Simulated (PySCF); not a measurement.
Isomers of C9H9NS, mass 163.046 u with the commonest isotopes. Method: PBE0-D3(BJ)/def2-SVP geometry optimisation, gas phase (PySCF). One conformer each, none proved a minimum here; rigid rotors.

Problem. Order these by rotational constant C, smallest first.
A. `[CH:1]#[C:2][C@@:3]([CH:4]=[CH2:5])([CH2:6][CH3:7])[C:8](=[S:9])[C:10]#[N:11]` with C2–C3–C4–C5 -142°, C2–C3–C6–C7 -174°, C2–C3–C8–S9 -109°
B. `[CH3:1][CH2:2][c:3]1[cH:4][cH:5][c:6]2[s:7][cH:8][n:9][c:10]2[cH:11]1` with C1–C2–C3–C4 -87°
C. `[CH3:1][CH2:2][c:3]1[cH:4][s:5][c:6]2[cH:7][n:8][cH:9][cH:10][c:11]12` with C1–C2–C3–C4 -102°

Solution. B (502.3 MHz), C (584.2 MHz), A (803.2 MHz).

Problem. Order these by radius of gyration √(Σ m r²/M), smallest first.
A. `[CH3:1][CH2:2][c:3]1[cH:4][cH:5][c:6]2[s:7][cH:8][n:9][c:10]2[cH:11]1` with C1–C2–C3–C4 -87°
B. `[CH3:1][CH2:2][c:3]1[cH:4][s:5][c:6]2[cH:7][n:8][cH:9][cH:10][c:11]12` with C1–C2–C3–C4 -102°
C. `[CH:1]#[C:2][C@@:3]([CH:4]=[CH2:5])([CH2:6][CH3:7])[C:8](=[S:9])[C:10]#[N:11]` with C2–C3–C4–C5 -142°, C2–C3–C6–C7 -174°, C2–C3–C8–S9 -109°

Solution. C (2.271 Å), B (2.331 Å), A (2.514 Å).

Problem. Order these by rotational constant B, largest first.
A. `[CH3:1][CH2:2][c:3]1[cH:4][s:5][c:6]2[cH:7][n:8][cH:9][cH:10][c:11]12` with C1–C2–C3–C4 -102°
B. `[CH:1]#[C:2][C@@:3]([CH:4]=[CH2:5])([CH2:6][CH3:7])[C:8](=[S:9])[C:10]#[N:11]` with C2–C3–C4–C5 -142°, C2–C3–C6–C7 -174°, C2–C3–C8–S9 -109°
C. `[CH3:1][CH2:2][c:3]1[cH:4][cH:5][c:6]2[s:7][cH:8][n:9][c:10]2[cH:11]1` with C1–C2–C3–C4 -87°

Solution. A (932.6 MHz), B (912.0 MHz), C (588.2 MHz).

| SMILES | point group | Ia (u·Å²) | Ib (u·Å²) | Ic (u·Å²) | κ | μa (D) | μb (D) | μc (D) |
| --- | --- | --- | --- | --- | --- | --- | --- | --- |
| CCc1csc2cnccc12 | C1 | 364.96 | 541.89 | 865.07 | -0.13 | 3.07 | 0.09 | 0.28 |
| C#C[C@@](C=C)(CC)C(=S)C#N | C1 | 498.75 | 554.15 | 629.23 | 0.04 | 3.35 | 0.89 | 0.48 |
| CCc1ccc2scnc2c1 | C1 | 194.92 | 859.19 | 1006.18 | -0.92 | 0.54 | 1.22 | 0.10 |

Run times: 3 timed runs behind this (PBE0-D3(BJ)/def2-SVP geometry optimisation; inputs of 20 atoms) took 65 s to 3.7 min of wall time each, on 1 to 2 threads of AMD EPYC 7R43 or Intel Xeon 6975P-C (where recorded). Some hosts were shared, so the times are rough.
